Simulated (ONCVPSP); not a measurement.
# Hardness and transferability of assorted potentials

Generated with ld1.x 7.5 (TM, RRKJ, ultrasoft, PAW), atompaw 4.2 or ONCVPSP 4.0.1. The cutoff is in Ry: for ld1.x and atompaw files where the sum of valence levels is converged to 10 mRy in a Bessel basis, for ONCV files where the hardest occupied wave has 1 mHa per electron of residual kinetic energy. The error is the largest all-electron minus pseudo excitation energy over each file’s own test configurations (ionisations up to +4, promotions, holes and added fractions of an electron), all of which were solved. The labels leave out finer settings (local radius, basis sizes, second energies), which also bear on the numbers. Spin-polarised tests are not counted. The rows are a selection from randomly drawn settings: files with unsolved tests, undetermined cutoffs or missed reference levels are left out.

A true bound ghost makes a file unfit for plane-wave use even where its test errors are small: the radial tests pick states by their node count and pass the ghost by.

| element | potential | cutoff (Ry) | largest error (meV) | bound ghosts |
| --- | --- | --- | --- | --- |
| Li | ONCV, PBE, scalar-relativistic, rc 1.15/1.20 (sp), local smoothed, core correction no, reference 1s2 2s1, qcut 13.1/7.1, projectors 2/1 | 96 | +675 | none |
| Mg | ONCV, LDA (Perdew-Wang 92), scalar-relativistic, rc 1.30/1.40 (sp), local smoothed, core correction yes, reference 2s2 2p6 3s1 3p1, qcut 11.3/12, projectors 2/2 | 95 | -403 | none |
| Si | ONCV, Wu-Cohen, scalar-relativistic, rc 1.05/1.05 (sp), local smoothed, core correction yes, reference 2s2 2p6 3s2 3p2, qcut 12.4/14.4, projectors 2/3 | 157 | +2.6 | none |
| Fe | ONCV, LDA (Perdew-Zunger), scalar-relativistic, rc 1.55/0.80/1.35 (spd), local smoothed, core correction yes, reference 3s2 3p6 3d6 4s1, qcut 10.1/10.8/13.8, projectors 2/2/2 | 124 | +8.1 | none |
| Ni | ONCV, LDA (Perdew-Zunger), scalar-relativistic, rc 1.25/1.20/1.10 (spd), local smoothed, core correction yes, reference 3s2 3p6 3d8 4s2, qcut 8.4/12/13.2, projectors 2/2/3 | 142 | +13 | none |
| Sr | ONCV, LDA (Perdew-Wang 92), scalar-relativistic, rc 2.20/1.60/1.60 (spd), local d, core correction yes, reference 4s2 4p6 5s2, qcut 7.2/5.2/6.4, projectors 2/2/0 | 29 | -6.8 | none |
| Np | ONCV, PBEsol, scalar-relativistic, rc 2.60/2.30/3.25/1.45 (spdf), local f, core correction yes, reference 5f3.5 6s2 6p6 6d1.5 7s2, qcut 4.4/5.1/4.1/12.7, projectors 2/3/3/0 | 110 | -46 | s |

**Question.** Fill in the row for Zn: ONCV, PBE, scalar-relativistic, rc 1.30/1.05/1.10/1.40 (spdf), local smoothed, core correction no, reference 3s2 3p6 3d10 4s2, qcut 8.1/11.3/17.1/7, projectors 3/2/3/2.

**Answer.** cutoff 195 Ry, largest error -7.2 meV, bound ghosts: none.

**Question.** Fill in the row for Br: ONCV, PBE, scalar-relativistic, rc 1.20/1.25 (sp), local smoothed, core correction yes, reference 4s2 4p3, qcut 4.7/7.5, projectors 1/3.

**Answer.** cutoff 88 Ry, largest error -8.4 meV, bound ghosts: p.

Timing: 9 timed runs behind this took 2.4 to 24 s of wall time each (median 5.7 s), on one thread (processor not recorded).
